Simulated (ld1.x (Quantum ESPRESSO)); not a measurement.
Building the TM potential for ytterbium (Yb) (PBE, scalar-relativistic).

Input for ld1.x (Quantum ESPRESSO) 7.5:

```
&input
   title='Yb', zed=70., rel=1, dft='PBE', iswitch=3,
   config='[Xe] 4f14 5d0 6s1.75 6p0',
   nld=4, rlderiv=4.05, eminld=-6.0, emaxld=5.0, deld=0.02
 /
 &inputp
   pseudotype=2, tm=.true., lloc=-1, rcloc=2.95,
   nlcc=.true., rcore=0.55,
   file_pseudopw='Yb.UPF', file_wfcaegen='ae.wfc', file_wfcncgen='nc.wfc', file_beta='beta', file_chi='chi'
 /
4
5S  1  0   2.00   0.00  1.25  1.25  0.0
5P  2  1   6.00   0.00  1.90  1.90  0.0
5D  3  2   0.00   0.00  3.75  3.75  0.0
4F  4  3  14.00   0.00  0.65  0.65  0.0
 &test
   configts(1)='4f14 5s2 5p6 5d0 6s1.75 6p0'
 /
```

Command:

```bash
ld1.x < Yb.in > Yb.out
```

The program printed (shortened: banner, matrices, multipoles, cross overlaps and the repeated all-electron block are left out):

```
[... start of the log left out ...]

      Local pseudo, rcloc= 2.934 Estimated cut-off energy=     2.77 Ry

      Computing core charge for nlcc:

       r > 0.56 : true rho core
       r < 0.56 : rho core = a sin(br)/r    a= 103.87  b=   4.32

      Integrated core pseudo-charge :  23.07

      Wfc   5S  rcut= 1.254  Using Troullier-Martins method

      Wfc   5P  rcut= 1.918  Using Troullier-Martins method

      Wfc   5D  rcut= 3.768  Using Troullier-Martins method

      Wfc   4F  rcut= 0.655  Using Troullier-Martins method

     ------------------- End of pseudopotential generation -------------------

     Computing logarithmic derivative in   4.03608

       Warning: n=4, l=3 expected 0 nodes, found 1
       Setting wfc to zero for this iteration
       (This warning will only be printed once per wavefunction)

       Warning: n=1, l=0 expected 0 nodes, found 1
       Setting wfc to zero for this iteration
       (This warning will only be printed once per wavefunction)

 %%%%%%%%%%%%%%%%%%%%%%%%%%%%%%%%%%%%%%%%%%%%%%%%%%%%%%%%%%%%%%%%%%%%%%%%%%%%%%
     Error in routine run_pseudo (1):
     Errors in PS-KS equation
 %%%%%%%%%%%%%%%%%%%%%%%%%%%%%%%%%%%%%%%%%%%%%%%%%%%%%%%%%%%%%%%%%%%%%%%%%%%%%%

     stopping ...
```

The run stopped because the pseudo-atom solver did not find the valence states with the expected number of nodes, which is the usual sign of a ghost state.

The run took about 0.77 s on one core of a shared server CPU.
